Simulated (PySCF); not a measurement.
Magnetic susceptibility: [C$_{6}$H$_{10}$OP]+, charge +1

Geometry (Å), atoms numbered from 1 in this order:
```xyz
18

C    -3.5613   -0.5241   -0.0555
C    -2.1357   -0.3679   -0.3571
O    -1.5667   -0.8628   -1.3417
C    -1.1361    0.3835    0.4548
P     0.2499   -0.2056   -0.6920
C     1.7390    1.0299    0.2702
C     2.7900    0.4314    0.4799
C     3.8912   -0.4475    0.6332
H    -3.6941   -0.8801    0.9663
H    -4.0333   -1.2076   -0.7575
H    -4.0562    0.4476   -0.1105
H    -1.0542    0.0388    1.4870
H    -1.3081    1.4609    0.4686
H     0.1049    0.8145   -1.6372
H     1.2431    1.9659    0.3565
H     4.6876   -0.1975   -0.0674
H     3.5629   -1.4722    0.4409
H     4.2685   -0.4010    1.6557
```

Total charge +1.

The calculation used GIAO BHandHLYP/pcSseg-1 magnetisability, rotational g tensor and spin-rotation constants, non-relativistic, gas phase (PySCF). Geometry: GFN2-xTB.

The bonding changed while the geometry was optimised; results refer to the coordinates, not to the name. For an ion the centre-of-mass motion in the field is neglected.

Task: How diamagnetic is it, and how anisotropic?

Result: Isotropic -1233 × 10⁻³⁰ J/T², or -74.3 × 10⁻⁶ cm³/mol; principal values -1386, -1262, -1053 × 10⁻³⁰ J/T², anisotropy 292 × 10⁻³⁰ J/T² (root of half the summed squared differences of the principal values). The susceptibility is in cgs units.

Task: Split it along the inertial axes a, b, c into diamagnetic and paramagnetic parts about the centre of mass, with the quadrupole moment.

Result: 
```
axis  χ (10⁻⁶ cm³/mol)  diamagnetic (10⁻⁶ cm³/mol)  paramagnetic (10⁻⁶ cm³/mol)  summed x² of all electrons (Å²)  quadrupole Θ (D Å)
   a             -82.5                      -329.1                        246.6                            402.1              +41.61
   b             -65.3                     -1833.0                       1767.7                             47.6              -22.84
   c             -75.0                     -1908.1                       1833.1                             29.9              -18.77
```
Anisotropies 2χaa − χbb − χcc = -24.7 and 2χbb − χaa − χcc = +26.8 × 10⁻⁶ cm³/mol. Θ is traceless in Buckingham's convention.

Task: And the rotational g tensor?

Result: 
| axis | rotational constant (GHz) | g | nuclear part | electronic part |
| --- | --- | --- | --- | --- |
| a | 5.6359 | -0.0175 | 0.6356 | -0.6530 |
| b | 0.6954 | +0.0046 | 0.5821 | -0.5775 |
| c | 0.6642 | +0.0067 | 0.5786 | -0.5720 |

Asymmetric top; isotopes 12C, 1H, 16O, 31P; no vibrational averaging.

The PySCF run behind this (18 atoms in its input) took 33 s (wall time) on one thread of Arm Neoverse V2, with a peak memory of 0.94 GiB. The host was shared, so the time is rough.
